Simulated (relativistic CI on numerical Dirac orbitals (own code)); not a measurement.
## Sg²⁺: what numerical and physical settings do to a radial Dirac CI calculation

Reference input:

```
atom Sg  Z=106  charge=2  electrons=104
nucleus A=269  rms_radius_fm=5.9666
hamiltonian dirac-coulomb  breit=on  qed=on  c_scale=1
orbitals kli  potential=per-configuration
slater_scale 1
correlation none
mixing on
grid step=0.0125 r_max=107.9
scf mixing=0.4 start=green max_iterations=150 tolerance=2e-08 node_fill=0.05
configurations
  [Rn] 5f14 6d3 7s
  [Rn] 5f14 6d2 7s2
end
```

Computed lowest total energy -40612.79030 Ha, first excitation 2397.6 cm⁻¹, 27 SCF steps. Runs with settings changed; * marks those that are bad on purpose:

```csv
Changed,Outcome,Lowest level,ΔE (Ha),First excitation (cm⁻¹),SCF steps,Message
end of the grid at 75.53 bohr,converged,6d3 7s 5F_1,0,2397.6,27,
SCF tolerance 1e-06,converged,6d3 7s 5F_1,-5.74e-07,2397.6,23,
Slater scale 1.2,converged,6d3 7s 5F_1,-0.0183,2401.6,27,
"grid step 0.03, QED terms off, nuclear radius 6.5633 fm",converged,6d3 7s 5F_1,-35.9,2389.9,26,
grid step 0.08 *,converged,6d3 7s 5F_1,0.0209,2396.5,26,
SCF tolerance 0.05 *,converged,6d3 7s 5F_1,0.0551,976.1,11,
```

With so few configurations and no correlation, terms lie too far apart (by 10 to 50 % near neutrality), their order can be wrong, and levels of other configurations are missing.
